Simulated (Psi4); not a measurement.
H$_{2}$Sb, charge +1, singlet, at a GFN2-xTB geometry (a state made from the parent by changing its charge) (all electrons, no relativity). Base run: BLYP/3-21G run with Psi4.

Psi4 was given this input:
```
memory 2 GB

molecule mol {
1 1
  Sb    0.000915    0.045747    0.002129
  H    -1.229253   -1.143460   -0.031974
  H     1.182573   -1.189637   -0.076622
}

set basis 3-21g
set reference rks
set scf_type pk

energy('blyp')
print_variables()
```

Each row names what was changed in the base input (with any setting that the change needs).

```csv
change,ΔE vs base (mEh),point group used,SCF cycles
base,0.000,cs,6
"molecule keys = symmetry c1, no_reorient, no_com",0.000,c1,6
molecule keys = no_reorient,0.000,c1,6
molecule keys = symmetry c1,0.000,c1,6
jitter_ang = 0.002,-0.019,cs,6
```
